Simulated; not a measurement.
Reactions of `F[SiH2][SiH](Cl)Cl`.

Gas-phase electronic energies from the program, PBE0-D4/def2-TZVP geometries. CBS: MP2 limit from def2 TZ/QZ plus the TZ coupled-cluster correction, frozen cores. This one scheme is used for every species. For Se outer-core shells are correlated without core-valence functions, which leaves a few kJ/mol of doubt a bond. Scalar relativity is left out up to krypton. One conformer a species, not always the lowest.

(1) Order these by ΔE at CCSD(T)/CBS, lowest first. (Best estimate.)
A. `F[SiH2][SiH](Cl)Cl` + H₂O → `O[SiH](Cl)[SiH2]F` + HCl
B. `F[SiH2][SiH](Cl)Cl` → `Cl[SiH2]Cl` + `F[SiH]`
C. `F[SiH2][SiH](Cl)Cl` + CH₄ → `C[SiH2][SiH](Cl)Cl` + H–F
D. `F[SiH2][SiH](Cl)Cl` + H₂ → `F[SiH2][SiH2]Cl` + HCl
E. `F[SiH2][SiH](Cl)Cl` + H₂Se → `F[SiH2][SeH]` + `Cl[SiH2]Cl`

Largest T1 diagnostic: 0.015, for `F[SiH]`.

Results:

(1) E (-0.83 eV), A (+0.03 eV), D (+0.80 eV), C (+1.23 eV), B (+1.98 eV).

Wall-clock times of runs on species here: PBE0-D4/def2-TZVP vibrational analysis (12 runs), 0.15 s to 1.8 min each. They ran on 2 to 4 threads of various AMD EPYC and Intel Xeon processors (where recorded). Some shared hosts; development build.
